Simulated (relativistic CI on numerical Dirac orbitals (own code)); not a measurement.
Electric-dipole transitions in Cn70+

Computed by Dirac-Coulomb-Breit CI, orbitals from a KLI potential per configuration, QED by a radiative potential, unscaled Slater integrals (own radial code, finite nucleus).

CI space (outside the closed core [Ar] 3d10): 4s²4p⁶4d⁶, 4s²4p⁶4d⁵4f, 4s²4p⁵4d⁷, 4s²4p⁵4d⁶4f, 4s4p⁶4d⁷, 4s4p⁶4d⁶4f, 4s²4p⁶4d⁵5s, 4s²4p⁶4d⁴4f5s, 4s²4p⁶4d⁵5d, 4s²4p⁶4d⁵6s, 4s4p⁶4d⁶5s, 4p⁶4d⁸, 4p⁵4d⁹, 4p⁵4d⁸4f, 4s²4p⁶4d⁴5s², 4s²4p⁶4d³4f5s², 4s²4p⁵4d⁴4f5s², 4s4p⁶4d⁴4f5s². Double excitations out of closed p, d and f shells are left out; levels of such configurations are missing from the list, as are those of other unlisted configurations, and high levels can miss mixing partners.

```csv
λ vac (nm),Lower,Upper,A (s⁻¹),E lower (10³ cm⁻¹),E upper (10³ cm⁻¹)
2.0841,4s²4p⁶4d⁶ ³F4 [1],4s²4p⁶4d⁵4f ³D°3 [128],1.07e+13,0.0,4798.1
2.0915,4s²4p⁶4d⁶ ⁵D4 [4],4s²4p⁶4d⁵4f ³F°4 [305],4.11e+12,1207.9,5989.1
2.0924,4s²4p⁶4d⁶ ⁵D3 [5],4s²4p⁶4d⁵4f ³P°2 [303],6.33e+12,1208.1,5987.2
2.0969,4s²4p⁶4d⁶ ⁵D4 [4],4s²4p⁶4d⁵4f ⁵D°3 [300],1.02e+13,1207.9,5976.8
2.0987,4s²4p⁶4d⁶ ³P2 [2],4s²4p⁶4d⁵4f ³D°1 [132],7.62e+12,50.4,4815.3
2.1015,4s²4p⁶4d⁶ ³F4 [1],4s²4p⁶4d⁵4f ³F°4 [122],1.47e+13,0.0,4758.5
2.1063,4s²4p⁶4d⁶ ³P2 [2],4s²4p⁶4d⁵4f ³D°3 [128],3.51e+12,50.4,4798.1
2.1096,4s²4p⁶4d⁶ ³P0 [3],4s²4p⁶4d⁵4f ³D°1 [145],1.17e+13,180.9,4921.1
2.1126,4s²4p⁶4d⁶ ³G5 [7],4s²4p⁶4d⁵4f ³F°4 [305],5.96e+12,1255.6,5989.1
2.1186,4s²4p⁶4d⁶ ⁵D1 [6],4s²4p⁶4d⁵4f ³D°2 [294],5.23e+12,1241.0,5961.0
2.1216,4s²4p⁶4d⁶ ³P2 [2],4s²4p⁶4d⁵4f ³P°2 [123],1.15e+13,50.4,4764.0
2.1224,4s²4p⁶4d⁶ ³G5 [7],4s²4p⁶4d⁵4f ³G°5 [296],5.30e+12,1255.6,5967.3
2.1224,4s²4p⁶4d⁶ ³H6 [8],4s²4p⁶4d⁵4f ³G°5 [296],3.31e+12,1255.6,5967.3
2.1244,4s²4p⁶4d⁶ ³F3 [14],4s²4p⁶4d⁵4f ³G°4 [348],5.33e+12,1407.1,6114.2
2.1283,4s²4p⁶4d⁶ ⁵D3 [5],4s²4p⁶4d⁵4f ³D°3 [273],4.62e+12,1208.1,5906.6
2.1299,4s²4p⁶4d⁶ ³P2 [2],4s²4p⁶4d⁵4f ³D°3 [118],5.04e+12,50.4,4745.4
2.1334,4s²4p⁶4d⁶ ³G5 [7],4s²4p⁶4d⁵4f ³H°6 [287],3.00e+12,1255.6,5942.9
2.1334,4s²4p⁶4d⁶ ³H6 [8],4s²4p⁶4d⁵4f ³H°6 [287],8.31e+12,1255.6,5942.9
2.1405,4s²4p⁶4d⁶ ³F4 [1],4s²4p⁶4d⁵4f ³G°5 [103],1.03e+13,0.0,4671.8
2.1463,4s²4p⁶4d⁶ ¹G4 [12],4s²4p⁶4d⁵4f ¹H°5 [326],7.05e+12,1401.2,6060.4
2.1513,4s²4p⁶4d⁶ ³H6 [8],4s²4p⁶4d⁵4f ³I°7 [271],5.20e+12,1255.6,5903.9
2.1536,4s²4p⁶4d⁶ ⁵D4 [4],4s²4p⁶4d⁵4f ⁵F°5 [254],4.63e+12,1207.9,5851.2
2.1567,4s²4p⁶4d⁶ ³H6 [8],4s²4p⁶4d⁵4f ³I°7 [268],4.18e+12,1255.6,5892.3
2.1574,4s²4p⁶4d⁶ ³D3 [10],4s²4p⁶4d⁵4f ³G°4 [290],4.37e+12,1313.1,5948.3
2.1643,4s²4p⁶4d⁶ ¹G4 [12],4s²4p⁶4d⁵4f ¹G°4 [314],4.37e+12,1401.2,6021.7
2.1680,4s²4p⁶4d⁶ ³G5 [7],4s²4p⁶4d⁵4f ³H°6 [258],3.28e+12,1255.6,5868.1
2.1753,4s²4p⁶4d⁶ ³G5 [7],4s²4p⁶4d⁵4f ³H°6 [255],2.41e+12,1255.6,5852.5
2.7356,4s²4p⁶4d⁶ ⁵D4 [4],4s²4p⁶4d⁵4f ³G°5 [138],1.33e+12,1207.9,4863.4
2.7504,4s²4p⁶4d⁶ ³G5 [7],4s²4p⁶4d⁵4f ³H°6 [142],1.31e+12,1255.6,4891.4
2.7729,4s²4p⁶4d⁶ ³H6 [8],4s²4p⁶4d⁵4f ³I°7 [137],1.34e+12,1255.6,4861.9
```

Terms are leading LS components. Brackets give the number of a level in order of energy, since labels repeat. The list gives strong lines, with weight on those to low levels, without lines whose two gauges differ by over a factor of 2.5, among the lowest 400 of 8057 levels, so that lines to higher ones, which can be the strongest, are missing. Levels whose partners in the same complex of configurations lie outside the list can be far off, and so can their lines. Rates are taken at the computed energies, electric ones in the length gauge.

At this charge energies of transitions that change n are usually good to better than 1 %, and those within a shell (Δn = 0) to a few per cent.

LS names give the leading component of a level, which can be under half, so a name can repeat, a term be missing and a line seem to break the LS rules.

The run behind this needed 16 s of wall time on one thread of Intel Xeon Platinum 8259CL (Skylake/Cascade Lake). The host was shared with other jobs, which can slow a run.
